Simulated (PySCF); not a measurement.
Electron correlation in Rn (radon, neutral)

[Xe] 4f14 5d10 6s2 6p5 6d1, one real determinant (an excited configuration). Calculation: PySCF 2.14, in aug-cc-pVTZ-DK3; scalar relativity by spin-free X2C-1e. Frozen: [Xe] 4f14 5d10; 8 electrons correlated.

| level | correlation energy (mhartree) |
| --- | --- |
| CCSD | -130.53 |
| (T) | -4.07 |
| CCSD(T) | -134.60 |

Diagnostics: T1 = 0.0079, D1 = 0.0208, largest double amplitude 0.052.

The real determinant used has ⟨L²⟩ near 8 against 12 for a pure F term, so it mixes terms. Spin-orbit coupling, absent here, splits the open shell strongly. The outer electron is Rydberg-like, and this basis confines it to a smaller radius and binds it less than a complete one would.

Cost of the coupled-cluster step: roughly 5 core-seconds, for 8 correlated electrons.

The reference is one real determinant that mixes LS terms of this configuration.
